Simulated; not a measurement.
Charge is removed step by step from the 2p3/2 level of neutral einsteinium, starting from [He] 2s2 2p(1/2: 2, 3/2: 4) 3s2 3p6 3d10 4s2 4p6 4d10 4f14 5s2 5p6 5d10 5f11 6s2 6p6 7s2. All-electron calculation, Dirac Kohn-Sham, BLYP, spin-unpolarised, spherical densities, finite nucleus; open shells fill j = l - 1/2 first; Fermi nuclear charge, rms radius 5.85 fm (estimated from 0.836 A^(1/3) + 0.57 fm). Program: a radial shooting solver on a logarithmic mesh with Libxc functionals.

removed (e)  E - E(0) (eV)  eigenvalue (eV)  E minus straight line (eV)
0                    0.000           -20238                       0.000
0.25                5069.7           -20319                     -30.573
0.5                10159.7           -20401                     -40.816
0.75               15270.2           -20483                     -30.649
1                    20401           -20565                       0.000

Removing the whole electron costs 20401 eV by Delta-SCF, against 20238 eV from minus the eigenvalue at the starting occupation. Slater's transition state (half an electron removed) gives 20401 eV. Integrating minus the eigenvalue over the occupation (Janak's theorem) gives 20401 eV. The mean slope of the eigenvalue, de/dn, is 326 eV per electron.

Cost: 5 timed runs behind this took 0.19 to 0.22 s of wall time each (median 0.2 s), on one thread (processor not recorded).
